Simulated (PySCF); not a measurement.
A mixed set of molecules. Method used: PySCF 2.14.0, density-fitted response routines, TDDFT CAM-B3LYP/def2-SVPD, vertical, gas phase, core orbitals frozen in the response. Geometries: GFN2-xTB; one conformer of each isolated species. Triplets are in the Tamm–Dancoff approximation. 'Strongest' means the level of largest summed f among the lowest 8 singlets; it needn't be the same kind of state in each.

Question: Rank by computed energy of the strongest computed level, highest first.
A. `FC(F)(F)c1cocp1` (C4H2F3OP)
B. `CC(C)S(C)(=O)=O` (C4H10O2S)
C. `Pc1ccc(Cl)cc1` (C6H6ClP)
D. `CCS(=O)(=O)CC` (C4H10O2S)
E. `[Si](Cl)(Cl)(C=C=C)Cl` (C3H3Cl3Si)
F. `CSC` (C2H6S)
G. `c1c(OC=O)ccs1` (C5H4O2S)

Answer: D (8.85 eV), B (8.23 eV), F (8.09 eV), E (7.32 eV), A (6.73 eV), G (6.45 eV), C (5.49 eV).

```csv
SMILES,strongest (eV),f (strongest),first f ≥ 0.01 (nm),gap (eV),f (S1),S1 mainly
CCS(=O)(=O)CC,8.85,0.39,153,10.37,0.007,H→L (92%)
CC(C)S(C)(=O)=O,8.23,0.14,162,10.39,0.011,H→L (88%)
CSC,8.09,0.09,209,9.00,0.000,H→L+1 (83%)
C=C=C[Si](Cl)(Cl)Cl,7.32,0.66,184,9.49,0.001,H→L (93%)
FC(F)(F)c1cocp1,6.73,0.19,223,8.41,0.085,H→L (93%)
O=COc1ccsc1,6.45,0.28,220,8.45,0.151,H→L (86%)
Pc1ccc(Cl)cc1,5.49,0.33,226,8.19,0.003,H→L (78%)
```

H and L stand for HOMO and LUMO.

Cost: 7 timed runs behind this (TDDFT CAM-B3LYP/def2-SVPD; inputs of 9 to 17 atoms) needed 9.7 to 72 s of wall time each (median 41 s), on one thread of Arm Neoverse V1 (where recorded). Some hosts were shared with other jobs.
